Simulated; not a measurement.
A barrier at the coupled-cluster level

Start structure (CH₃BrI (charge -1), closed shell), relaxed at PBE0-D4/def2-TZVPD:

I1  (0.531, -1.879, 1.578)
C2  (0.070, -0.246, 0.207)
Br3  (-0.607, 2.150, -1.806)
H4  (-0.854, 0.203, 0.547)
H5  (0.896, 0.451, 0.254)
H6  (-0.034, -0.679, -0.780)
(Å)

The step: [CH₃I ([CH3][I]) + Br]⁻ → [CH₃Br ([CH3][Br]) + I]⁻; bonds formed: C2–Br3; bonds broken: I1–C2. Computed with an electronic-structure code (basis: def2-TZVPPD and def2-QZVPPD); correlated methods freeze the cores. Filled d shells of the heavier atoms are correlated. Core potentials replace the inner electrons of the atoms past krypton. The def2 sets are not built for correlating such inner shells, so the correlated values are less sure here. Extrapolation: Hartree–Fock as exp(−7.88 √X), correlation as X^−2.97. Energies below are by CCSD(T) at an estimated basis limit (MP2 extrapolated from triple and quadruple zeta, plus CCSD(T) − MP2 in triple zeta).

**Question.** What are the electronic barrier and the energy of the step, from the start structure to the end structure? (An estimate is asked for; the value comes from the calculation.)

**Answer.** The calculation gives: Barrier 0.354 eV; step energy -0.179 eV (downhill); reverse barrier, their difference, 0.533 eV. Barrier and step energy count from the start structure, the reverse barrier from the end structure.

The saddle point: One imaginary mode of 335i cm⁻¹.
```tsv
pair	start (Å)	saddle (Å)	end (Å)
C2–Br3	3.20	2.51	1.97
I1–C2	2.18	2.60	3.50
```

Zero-point energy (harmonic, PBE0-D4): ZPE is 0.999 eV at the start and 0.986 eV at the saddle, so the barrier goes from 0.354 to 0.341 eV.

The T1 diagnostic stays at or below 0.014.

Labels in which every atom is bracketed show which atoms are joined, not bond orders.

For scale, one of the runs: CCSD(T)/def2-TZVPPD, 204 basis functions, launched by `dft run in.yaml --threads 4 --pin off --events-out ev --progress --plain --max-ram 9574MiB`. The run took 24 s on 4 CPU threads of a Oxide Virtual Turin-like (shared host), with 2.1 GiB of host memory at its peak.
